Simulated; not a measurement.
Two structures of CH₄Cl₃F₃Si₂, closed shell, reached by relaxing down either side of one saddle point (PBE0-D4/def2-TZVP). Energies are electronic, without zero-point energy. Basis: def2-TZVPP and def2-QZVPP; cores frozen in the correlated methods. Extrapolation: Hartree–Fock as exp(−7.88 √X), correlation as X^−2.97. First:

```tsv
atom	x (Å)	y (Å)	z (Å)
Si1	-1.3773	-0.6481	-2.3397
H2	-0.5448	-1.7354	-1.8146
Cl3	-1.5722	-0.8558	-4.3509
Cl4	-3.2121	-0.6835	-1.4791
Cl5	-0.4863	1.1441	-1.9550
Si6	0.8379	-0.4620	1.3052
C7	0.9753	1.3121	1.7142
F8	1.2856	-1.3788	2.5099
F9	1.7302	-0.8635	0.0651
F10	-0.6459	-0.8749	0.9444
H11	0.6519	1.9223	0.8693
H12	2.0084	1.5700	1.9552
H13	0.3495	1.5533	2.5758
```

Second:

Si1  (-0.686, 1.113, -1.184)
H2  (-0.563, -2.738, 0.032)
Cl3  (0.635, -0.267, -1.913)
Cl4  (-2.303, 0.105, -0.453)
Cl5  (-1.311, 2.264, -2.745)
Si6  (0.528, -2.488, 0.968)
C7  (0.097, 2.142, 0.123)
F8  (0.501, -1.002, 1.496)
F9  (1.928, -2.743, 0.299)
F10  (0.409, -3.434, 2.221)
H11  (-0.621, 2.873, 0.499)
H12  (0.426, 1.504, 0.946)
H13  (0.960, 2.670, -0.288)
(Å)

Q: Which bonds change from the first to the second?

A: CH₃F₃Si ([CH3][Si]([F])([F])[F]) + SiHCl₃ ([Cl][SiH]([Cl])[Cl]) → CH₃Cl₃Si ([CH3][Si]([Cl])([Cl])[Cl]) + SiHF₃ ([F][SiH]([F])[F]); bonds formed: Si1–C7, H2–Si6; bonds broken: Si1–H2, Si6–C7.

Q: Give the saddle point's structure and its height above each. (An estimate is asked for; the value comes from the calculation.)

A: Computed: 3.647 eV above the first and 3.674 eV above the second (CCSD(T) at an estimated basis limit (MP2 extrapolated from triple and quadruple zeta, plus CCSD(T) − MP2 in triple zeta)).
```json
{"atom": "Si1", "x (Å)": "-0.7542", "y (Å)": "0.4351", "z (Å)": "-1.2770"}
{"atom": "H2", "x (Å)": "-0.2828", "y (Å)": "-0.9754", "z (Å)": "-0.3730"}
{"atom": "Cl3", "x (Å)": "0.3003", "y (Å)": "-0.3496", "z (Å)": "-2.8414"}
{"atom": "Cl4", "x (Å)": "-2.6847", "y (Å)": "-0.1869", "z (Å)": "-1.0302"}
{"atom": "Cl5", "x (Å)": "-1.0258", "y (Å)": "2.3936", "z (Å)": "-1.8988"}
{"atom": "Si6", "x (Å)": "0.6134", "y (Å)": "-1.0101", "z (Å)": "1.0969"}
{"atom": "C7", "x (Å)": "0.3143", "y (Å)": "0.9213", "z (Å)": "0.4371"}
{"atom": "F8", "x (Å)": "1.4308", "y (Å)": "-0.5676", "z (Å)": "2.3928"}
{"atom": "F9", "x (Å)": "1.6906", "y (Å)": "-1.9002", "z (Å)": "0.3551"}
{"atom": "F10", "x (Å)": "-0.6023", "y (Å)": "-1.7789", "z (Å)": "1.7558"}
{"atom": "H11", "x (Å)": "-0.6705", "y (Å)": "0.6119", "z (Å)": "0.7989"}
{"atom": "H12", "x (Å)": "1.0619", "y (Å)": "0.5186", "z (Å)": "-0.2526"}
{"atom": "H13", "x (Å)": "0.6092", "y (Å)": "1.8882", "z (Å)": "0.8364"}
```

The T1 diagnostic stays at or below 0.012.

Ligand swaps between two centres remove the fluorinated layer in thermal atomic layer etching, and scramble precursors in the gas phase.

Labels in which every atom is bracketed show which atoms are joined, not bond orders.

For scale, one of the runs: CCSD(T)/def2-TZVPP, 390 basis functions, launched by `dft run in.yaml --threads 2 --pin off --events-out ev --progress --plain --max-ram 32768MiB --backend cuda --devices 0, --max-vram 18GiB`. Time: 26 s of wall clock on 2 CPU threads of an AMD EPYC 7R13 and a share of one NVIDIA H100; the host was shared. Peak host memory: 0.95 GiB.
